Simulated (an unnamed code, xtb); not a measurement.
# C3H9FGe: which of two isomers lies lower

Structure I: `[CH3][Ge]([CH3])([CH3])[F]`, a singlet. Structure II: `C[CH2][Ge@H]([CH3])[F]`, a singlet. Both are isolated molecules in the gas phase, relaxed with r2SCAN-D4/def2-SVP, each in the lowest conformer that the search found.

Quicker runs give these differences E(II) − E(I): GFN2-xTB −0.2 kcal/mol; HF/STO-3G +11.2 kcal/mol (at GFN2-xTB geometries); r2SCAN-D4/def2-SVP//GFN2-xTB +10.3 kcal/mol.

Q: Estimate E(II) − E(I) at the level CCSD(T)/def2-SVP + ΔMP2/def2-TZVPP.

A: Calculated at CCSD(T)/def2-SVP + ΔMP2/def2-TZVPP: E(II) − E(I) = +12.2 kcal/mol, so structure I lies lower.

The same difference at several levels:

```json
{"level": "GFN2-xTB", "geometry": "GFN2-xTB", "E(II) − E(I) (kcal/mol)": "−0.2", "departure from the last row (kcal/mol)": "−12.4", "job, with rough time for the two": "optimisation"}
{"level": "HF/STO-3G", "geometry": "GFN2-xTB", "E(II) − E(I) (kcal/mol)": "+11.2", "departure from the last row (kcal/mol)": "−1.0", "job, with rough time for the two": "single point, 2.7 s"}
{"level": "r2SCAN-D4/def2-SVP//GFN2-xTB", "geometry": "GFN2-xTB", "E(II) − E(I) (kcal/mol)": "+10.3", "departure from the last row (kcal/mol)": "−1.9", "job, with rough time for the two": "single point, 11 s"}
{"level": "r2SCAN-D4/def2-SVP", "geometry": "r2SCAN-D4/def2-SVP", "E(II) − E(I) (kcal/mol)": "+10.5", "departure from the last row (kcal/mol)": "−1.7", "job, with rough time for the two": "optimisation, 1.8 min"}
{"level": "HF/def2-SVP", "geometry": "r2SCAN-D4/def2-SVP", "E(II) − E(I) (kcal/mol)": "+9.6", "departure from the last row (kcal/mol)": "−2.6", "job, with rough time for the two": "part of the CCSD(T) run"}
{"level": "MP2/def2-SVP", "geometry": "r2SCAN-D4/def2-SVP", "E(II) − E(I) (kcal/mol)": "+9.8", "departure from the last row (kcal/mol)": "−2.4", "job, with rough time for the two": "part of the CCSD(T) run"}
{"level": "CCSD(T)/def2-SVP", "geometry": "r2SCAN-D4/def2-SVP", "E(II) − E(I) (kcal/mol)": "+8.9", "departure from the last row (kcal/mol)": "−3.3", "job, with rough time for the two": "single point"}
{"level": "CCSD(T)/def2-SVP + ΔMP2/def2-TZVPP", "geometry": "r2SCAN-D4/def2-SVP", "E(II) − E(I) (kcal/mol)": "+12.2", "departure from the last row (kcal/mol)": "", "job, with rough time for the two": "single point, 2.8 min"}
```

As drawn, II has 1 C–C, 1 Ge–H in place of 1 C–Ge, 1 C–H.

GFN2-xTB finds them nearly level. The largest departure from CCSD(T)/def2-SVP + ΔMP2/def2-TZVPP is that of GFN2-xTB, 12.4 kcal/mol. The last row adds to CCSD(T) the change of the MP2 difference between the two basis sets, here +3.3 kcal/mol, a large step that makes the value less sure.

With thermal terms from frequencies at re-optimised GFN2-xTB minima (ideal gas, soft modes damped towards free rotors, one conformer each, 298.15 K, 1 atm): on the last row, ΔE + ΔZPE = +12.1, ΔH = +11.5, ΔG = +12.1 kcal/mol.

The correlated steps freeze 13 core orbitals; the filled d shell of Ge is correlated, in a basis made for valence electrons. Mirror images aren't counted in ΔG. Run with the unnamed code, xtb 6.7.1; the last row on 2 threads of Intel(R) Xeon(R) Processor @ 2.50GHz (Skylake/Cascade Lake) on a shared host.
